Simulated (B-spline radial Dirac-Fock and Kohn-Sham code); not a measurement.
# X-ray emission lines of Ds¹¹⁺

System: Ds¹¹⁺, configuration [Rn] 5f13 (tabulated as the ground configuration, which this calculation does not bear out).

These are calculated numbers from a radial B-spline solver; the model is Dirac-Fock ΔSCF + Breit + QED. A line energy is the difference of two single-hole energies; the list is a selection of electric-dipole transitions between resolved j subshells. Correlation energy is missing from these numbers.

```tsv
line	energy (eV)	wavelength (Å)
K-P3	181661.2	0.068250
K-P2	181615.8	0.068267
K-O3	181254.2	0.068403
K-O2	181068.5	0.068474
Kβ2' (K-N3)	179762.3	0.068971
Kβ2'' (K-N2)	179095.7	0.069228
Kβ1 (K-M3)	174632.9	0.070997
Kβ3 (K-M2)	172292.7	0.071961
Kα1 (K-L3)	155594.7	0.079684
Kα2 (K-L2)	145939.5	0.084956
L1-P3	36796.4	0.33695
L1-P2	36751.1	0.33736
Lγ4 (L1-O3)	36389.5	0.34071
L1-O2	36203.8	0.34246
L2-P1	35633.3	0.34795
Lγ6 (L2-O4)	35474.6	0.34950
L2-O1	35020.6	0.35403
Lγ3 (L1-N3)	34897.5	0.35528
Lγ2 (L1-N2)	34231.0	0.36220
Lγ1 (L2-N4)	34197.7	0.36255
Lγ5 (L2-N1)	32913.3	0.37670
Lβ3 (L1-M3)	29768.2	0.41650
Lβ1 (L2-M4)	29461.5	0.42083
Lβ4 (L1-M2)	27427.9	0.45204
L3-P1	25978.0	0.47727
Lη (L2-M1)	25848.3	0.47966
Lβ5 (L3-O5)	25846.6	0.47969
L3-O4	25819.3	0.48020
Lβ7 (L3-O1)	25365.3	0.48879
Lβ2 (L3-N5)	24652.4	0.50293
```
